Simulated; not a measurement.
Species: Ra3+. Configuration: [Hg] 6p5 (the NIST ground configuration). Calculated with a radial shooting solver on a logarithmic mesh with Libxc functionals: Dirac Kohn-Sham, PBEsol, spin-unpolarised, spherical densities, finite nucleus; open shells are shared between the two j in proportion to 2j + 1; Fermi nuclear charge, rms radius 5.7211 fm. Some entries of the table are withheld. Estimate them.

orbital,occ.,eigenvalue (Ry),<r> (bohr)
1s1/2,2,-7635.850,0.01457
2s1/2,2,-1403.499,0.06048
2p1/2,2,-1352.574,0.04922
2p3/2,4,-1126.686,0.05890
3s1/2,2,-349.4323,0.1573
3p1/2,2,(1),0.1481
3p3/2,4,(2),0.1656
3d3/2,4,-236.6109,0.1432
3d5/2,6,-225.9441,0.1484
4s1/2,2,-87.04013,0.3439
4p1/2,2,-76.61979,(3)
4p3/2,4,-63.52396,(4)
4d3/2,4,-46.63704,0.3779
4d5/2,6,-44.20356,0.3889
4f5/2,6,(5),0.3850
4f7/2,8,(6),0.3906
5s1/2,2,-19.52065,0.7323
5p1/2,2,-15.63455,0.7677
5p3/2,4,-12.75191,0.8489
5d3/2,4,-7.09317,0.9770
5d5/2,6,-6.68269,1.008
6s1/2,2,-4.27632,1.648
6p1/2,1.66667,-3.20990,1.847
6p3/2,3.33333,-2.74832,2.053

Answer. 
(1) 3p1/2 eigenvalue (Ry): -326.0649
(2) 3p3/2 eigenvalue (Ry): -274.6529
(3) 4p1/2 <r> (bohr): 0.3430
(4) 4p3/2 <r> (bohr): 0.3787
(5) 4f5/2 eigenvalue (Ry): -22.09152
(6) 4f7/2 eigenvalue (Ry): -21.48639

Time and hardware: the calculation behind this took 0.2 s of wall time on one thread (processor not recorded).
